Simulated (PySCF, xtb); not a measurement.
One start, two levels: Hg2Cl2, start arrangement: trans-bent.

```xyz
4

Hg    -0.4079    -0.8647    -0.9101
Hg     0.4079     0.8647     0.9101
Cl    -0.6620    -3.1288    -0.3421
Cl     0.6620     3.1288     0.3421
```
Charge 0, spin multiplicity 1.

With GFN2-xTB (xtb) the first stationary point (very flat minimum (lowest mode 13 cm⁻¹)) lies 10.6 kcal/mol below the start; the network of the start is kept, and the end is a linear chain Cl–Hg–Hg–Cl; point group D∞h.

### Question
What does PBE0-D3(BJ)/def2-SVP with def2 ECPs, restricted, density fitting in PySCF 2.14.0 give from the same start?

### Answer
The same connectivity: the first stationary point (minimum) lies 38.9 kcal/mol below the start; the network of the start is kept, and the end is a linear chain Cl–Hg–Hg–Cl; point group D∞h.
Distances (Å): Hg1–Hg2 2.600, Hg1–Cl3 2.330, Hg2–Cl4 2.330; angles (°): Hg2–Hg1–Cl3 180.0, Hg1–Hg2–Cl4 180.0. Spin–orbit coupling is left out, which matters for heavy atoms.
PBE0-D3(BJ): Another start of this set ends 0.68 kcal/mol lower at this level (Cl2Hg + Hg, closest contact Hg···Hg 3.42 Å; C2v). Bonds are judged by distance (1.2 times the sum of covalent radii, 1.32 for bridging hydrogen, 1.5 where pieces are held stiffly; atoms across a flat four-ring of two O, N, S or halogen bridges, and doubly bridged s-block atoms, are not joined).
